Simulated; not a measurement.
Isoelectronic series with 2 electrons, all held in the configuration [He], which need not be the ground one along the series. Method: Dirac Kohn-Sham, PBE, spin-unpolarised, spherical densities, point nucleus; computed with a radial shooting solver on a logarithmic mesh with Libxc functionals. Total energies (hartree) and orbital eigenvalues (hartree):

ion     E (hartree)      1s1/2
He         -2.89307   -0.57931
Ne8+      -93.91472  -41.75231
Ar16+    -314.03139  -147.4324
Fe24+    -665.57645  -318.7512
Se32+   -1152.37823  -557.5845
Mo40+   -1779.98184  -866.6608
Sn48+   -2555.99035  -1249.729
Ce56+    -3490.5816  -1711.815
Dy64+    -4597.2928  -2259.602
W72+     -5894.2358  -2902.039
Pb80+    -7406.0490  -3651.289
Th88+    -9167.1918  -4524.361
Cf96+   -11227.9039  -5546.025
Sg104+  -13666.0431  -6754.624
Fl112+  -16613.9993  -8215.243

Time and hardware: 15 timed runs behind this needed 0.02 s of wall time each, on one thread (processor not recorded).
